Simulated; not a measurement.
**Match the barriers**

Saddle point of CH9BOSi, closed shell (SiH₄O ([OH][SiH3]) + CH₅B ([BH2][CH3]) → BSiH₅O ([BH2][O][SiH3]) + CH₄; bonds formed: C2–H5; dative contacts that become bonds: B1–O6; bonds broken: B1–C2, H5–O6), PBE0-D4/def2-TZVP structure:

```csv
atom,x (Å),y (Å),z (Å)
B1,-0.3037,-0.6777,0.6920
C2,-0.9279,0.8594,1.2528
H3,-1.0907,-1.1396,-0.0926
H4,0.0077,-1.3335,1.6432
H5,0.2045,0.6340,0.4746
O6,0.9913,-0.1333,-0.0584
Si7,1.1272,-0.3374,-1.7008
H8,-1.7711,0.3443,1.7189
H9,-1.3596,1.5746,0.5474
H10,-0.4002,1.3856,2.0513
H11,2.4054,0.2843,-2.1232
H12,-0.0068,0.3268,-2.3961
H13,1.1239,-1.7876,-2.0091
```

Computed with an electronic-structure code (basis: def2-TZVPP, with def2-QZVPP for the basis limit); correlated methods freeze the cores. Extrapolation: Hartree–Fock as exp(−7.88 √X), correlation as X^−2.97. Four methods, as single points on the PBE0-D4 structures, gave these electronic barriers from the start structure: 74.3, 93.9, 112.2, 153.3 kJ/mol.

Problem. The methods were, in alphabetical order, CCSD(T), HF, r2SCAN-D4, SPW92. Which gave which? (A judgement: the text doesn't fix the answer.)

Solution. Computed: SPW92 74.3; r2SCAN-D4 93.9; CCSD(T) 112.2; HF 153.3 kJ/mol. For comparison, CCSD(T) at an estimated basis limit (MP2 extrapolated from triple and quadruple zeta, plus CCSD(T) − MP2 in triple zeta) gives 111.4 kJ/mol.

No T1 diagnostic of these runs exceeds 0.012.

The step is the kind of ligand exchange by which a precursor binds to a hydroxyl group, or is hydrolysed, in atomic layer deposition of oxides.

Labels in which every atom is bracketed show which atoms are joined, not bond orders.

For scale, one of the runs: CCSD(T)/def2-TZVPP, 261 basis functions, launched by `dft run in.yaml --threads 4 --pin off --events-out ev --progress --plain --max-ram 9574MiB`. Time: 3.3 min of wall clock on 4 CPU threads of an Arm Neoverse N1; the host was shared. Peak host memory: 6.2 GiB.
